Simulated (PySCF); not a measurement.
XPS shifts beside NMR shieldings

Species: C₃H₈N₂Si.
SMILES with atom numbers: `[CH2:1]=[CH:2]/[CH:3]=[N:4]\[SiH2:5][NH2:6]`

Binding energies: delta-SCF UKS SCAN, pcX-2 on the ionised atom, pcseg-1 elsewhere, spin-free X2C (PySCF 2.14.0). Shieldings: GIAO PBE0/pcSseg-1, non-relativistic, same geometry.

| atom | isotropic shielding (ppm) |
| --- | --- |
| C1 | 50.1 |
| C2 | 44.0 |
| C3 | 13.7 |

Question: What are the C 1s binding energies of these atoms?

Answer: 
```tsv
atom	environment	C 1s (eV)	isotropic shielding (ppm)
C1	terminal =CH2 carbon	290.49	50.1
C2	alkene CH carbon	290.82	44.0
C3	C=N carbon	291.74	13.7
```

Question: Among the listed atoms, is the one with the highest binding energy also the least shielded?

Answer: Yes: C3 has both (291.74 eV, 13.7 ppm).

By binding energy: C1 < C2 < C3. By shielding: C3 < C2 < C1.

Spin contamination (⟨S²⟩ against 0.75 for a pure doublet) is marked for C 1s of C2 (0.87) and C 1s of C3 (0.88), which makes these values less certain. Geometry: GFN2-xTB, one conformer, isolated molecule.

Conformer computed: `[CH2:1]=[CH:2]/[CH:3]=[N:4]\[SiH2:5][NH2:6]`: C1–C2–C3–N4 180°, C3–N4–Si5–N6 -128°, H–N6–Si5–N4 74°, H–N6–Si5–N4 -59°.

Cost: of two timed runs behind this (inputs of 14 atoms), the shorter took 38 s of wall time and the longer 2.6 min, on one thread of Arm Neoverse N1. Among them: PBE0/pcSseg-1 NMR shielding, 38 s. The hosts were shared with other jobs, which can slow a run.
